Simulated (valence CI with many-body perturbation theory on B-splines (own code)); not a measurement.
Results of a calculation; reference values are marked as such.
**Fl41+: what each term of the Hamiltonian does**

Level of theory: relativistic CI+MBPT: five valence electrons over a frozen Dirac-Fock core [Xe] 4f14, a basis of 7 s, 7 p, 8 d, 6 f, 4 g, 1 h functions for each j, with the one-electron correlation potential Σ1, the two-electron term Σ2, the three-electron term Σ3, Breit, model QED; selected CI, second order for the rest (own B-spline code, finite nucleus).

The last digits are not significant, and no measured levels were compared; by estimate large intervals hold to a few tenths of a per cent, small ones and those within an open d or f shell to about a per cent. The list stops below the first excitations out of the core. Only levels of the ground parity were solved; by the run's estimate the other parity begins above the list, which can be wrong where configurations are misplaced. The start configuration was taken from a lighter ion of the sequence.

Each rung adds one term. CI alone is the Dirac-Coulomb CI over the frozen core; QED comes last and gives the full result, which names the levels. Energies are above (5d3/2^4 5d5/2) J=5/2 on the same rung, in cm⁻¹.

Levels are named by their leading jj configuration (3d3/2^4 stands for four electrons in 3d with j = 3/2), which in mixed levels can hold well under half, so a name can repeat and another be missing. Letters in brackets count levels of one name in rising energy.

```
                      Level  CI alone     Σ1     Σ2     Σ3   Breit    QED    Full
(5d3/2^3 5d5/2^2) J=5/2 [a]    317163  +2467  +2302   +505   -4492   +720  318666
(5d3/2^3 5d5/2^2) J=7/2 [a]    350082  +2470   +772    -93   -4692   +716  349256
(5d3/2^3 5d5/2^2) J=3/2 [a]    353060  +2466  +1998   -294   -4325   +714  353619
   (5d3/2^3 5d5/2^2) J=11/2    359851  +2487   -586    -47   -5296   +713  357121
    (5d3/2^3 5d5/2^2) J=9/2    371878  +2493   -426   -353   -5011   +720  369301
(5d3/2^3 5d5/2^2) J=5/2 [b]    380407  +2496   +628   -560   -4769   +722  378924
(5d3/2^3 5d5/2^2) J=7/2 [b]    392450  +2495   -439   -826   -4756   +719  389643
    (5d3/2^3 5d5/2^2) J=1/2    391612  +2525   +903   -850   -4456   +727  390461
(5d3/2^3 5d5/2^2) J=3/2 [b]    439895  +2527  +1572  -1600   -4327   +728  438793
(5d3/2^2 5d5/2^3) J=5/2 [a]    662018  +4910  +4553   +188   -8849  +1433  664253
(5d3/2^2 5d5/2^3) J=7/2 [a]    689472  +4939  +2929   -252   -9204  +1430  689313
   (5d3/2^2 5d5/2^3) J=11/2    696320  +4954  +1566    -75   -9786  +1430  694410
(5d3/2^2 5d5/2^3) J=9/2 [a]    698961  +4945  +2157   -343   -9493  +1431  697658
(5d3/2^2 5d5/2^3) J=1/2 [a]    706432  +4945  +3531   -654   -8819  +1433  706868
   (5d3/2^2 5d5/2^3) J=13/2    715241  +4970   +299   -273  -10175  +1431  711493
(5d3/2^2 5d5/2^3) J=3/2 [a]    711359  +4926  +5463   -798   -8875  +1431  713507
(5d3/2^2 5d5/2^3) J=5/2 [b]    715703  +4946  +3080   -800   -9105  +1437  715262
(5d3/2^2 5d5/2^3) J=9/2 [b]    733510  +4944  +3199   -849   -9399  +1432  732838
(5d3/2^2 5d5/2^3) J=7/2 [b]    740025  +4963  +1863  -1213   -9484  +1432  737587
```

The middle columns are the shifts that each term adds.

Task: How does the ionisation energy move along the ladder, and which term matters most?

Result: CI alone 1522.1, + Σ1 1524.4, + Σ2 1527.1, + Σ3 1527.1, + Breit 1526.3, + QED 1526.3 eV. The largest step is Σ2, 2.7 eV.

Time and hardware: the calculation behind this took 5.2 min of wall time on one thread of Arm Neoverse V1. The host was shared, so the time is rough.
